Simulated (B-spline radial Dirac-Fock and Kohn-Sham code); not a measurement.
# Ionisation of each subshell: Es²⁵⁺

System: einsteinium as Es²⁵⁺ in the configuration [Xe] 4f14 5d6; nuclear rms radius 5.8505 fm (A = 252).

Model: Dirac-Fock (average of configuration) total-energy differences with a finite nucleus, the Breit interaction including its frequency dependence, and self-energy and vacuum-polarisation corrections. Program: an atomic code on a B-spline grid. Correlation energy is missing from these numbers. Energies are counted from the vacuum level.

All terms are in eV, carry their sign (relaxation lowers the binding energy) and add up to the binding energy; ⟨r⟩ is the mean radius of the orbital in the initial state.

| subshell | −ε (Koopmans) | relaxation | Breit | self-energy | vacuum polarisation | binding energy | ⟨r⟩ (bohr) |
| --- | --- | --- | --- | --- | --- | --- | --- |
| 1s | 140114.5 | -99.50 | -622.56 | -463.38 | 129.66 | 139058.7 | 0.012 |
| 2s | 27651.4 | -54.60 | -80.65 | -79.90 | 21.86 | 27458.1 | 0.050 |
| 2p1/2 | 26731.7 | -61.01 | -133.52 | -10.18 | 3.38 | 26530.4 | 0.040 |
| 2p3/2 | 21177.1 | -53.30 | -66.88 | -7.46 | -0.61 | 21048.8 | 0.052 |
| 3s | 7706.4 | -26.61 | -16.68 | -18.81 | 5.19 | 7649.5 | 0.131 |
| 3p1/2 | 7286.4 | -28.38 | -27.83 | -2.91 | 0.89 | 7228.2 | 0.123 |
| 3p3/2 | 5968.7 | -24.31 | -13.12 | -2.06 | -0.19 | 5929.1 | 0.143 |
| 3d3/2 | 5319.6 | -28.19 | -12.06 | 1.10 | -0.22 | ? | 0.123 |
| 3d5/2 | 5066.2 | -26.89 | -8.07 | 0.48 | -0.20 | 5031.5 | 0.129 |
| 4s | 2549.1 | -8.42 | -4.22 | -5.19 | 1.44 | 2532.8 | 0.283 |
| 4p1/2 | 2353.9 | -8.67 | -7.04 | -0.71 | 0.24 | 2337.7 | 0.280 |
| 4p3/2 | 1990.8 | -6.85 | -2.94 | -0.49 | -0.07 | 1980.4 | 0.316 |
| 4d3/2 | 1683.1 | -7.36 | -2.37 | 0.33 | -0.07 | 1673.6 | 0.310 |
| 4d5/2 | 1617.6 | -6.83 | -1.37 | 0.17 | -0.06 | 1609.5 | 0.321 |
| 4f5/2 | 1213.5 | -7.84 | -0.42 | 0.31 | -0.05 | 1205.5 | 0.303 |
| 4f7/2 | 1195.6 | -7.56 | 0.04 | 0.25 | -0.05 | 1188.2 | 0.308 |
| 5s | 1043.9 | -1.35 | -1.23 | -1.50 | 0.42 | 1040.2 | 0.562 |
| 5p1/2 | 956.9 | -1.34 | -1.95 | -0.19 | 0.07 | 953.5 | 0.574 |
| 5p3/2 | 853.0 | -0.99 | -0.80 | -0.13 | -0.02 | 851.0 | 0.635 |
| 5d | 713.3 | -0.84 | -0.41 | 0.07 | -0.02 | 712.1 | 0.685 |

Q: Which binding energy belongs in the row of 3d3/2?

A: 5280.2 eV, the sum of the terms in that row (to rounding).

For the deepest level, K (1s), the Breit terms make up -0.448 % of the binding energy, QED -0.240 % and orbital relaxation -0.072 %.

Going to the tabulated ground configuration of the next ion removes an electron from O4,5 (5d), computed at 712.1 eV. NIST lists 705 ± 4 eV as the ionisation energy of this species (theoretical), -7.06 eV from the computed value. Where a p, d or f shell is open in either ion the computed value averages over both j values and all terms, while the table refers to the lowest levels; that difference holds spin-orbit splitting (largest in heavy or highly charged ions), term energies where several electrons share open shells, and correlation, and it can reach 10 % or more.
